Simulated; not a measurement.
Input:

Input:
```yaml
crystal:
  periodic: [false, false, false]
  atoms:
    - {symbol: Ga, position_ang: [0.39713029, -0.00459403, 0.42121933]}
    - {symbol: Cl, position_ang: [0.98926004, 0.33117172, -1.65455401]}
    - {symbol: Cl, position_ang: [-1.71343880, -0.32279437, 0.88644818]}
basis:
  gaussian:
    orbitals: def2-TZVPD
hamiltonian:
  xc: {name: PBE-QIDH}
magnetization: {spin_polarized: true, initial_magnetization: 1}
correlation: {electrons: outside_noble_gas}
```

Which total energy does the run end on?

-2844.24824 Eh (PBE-QIDH/def2-TZVPD). The basis has 146 functions.
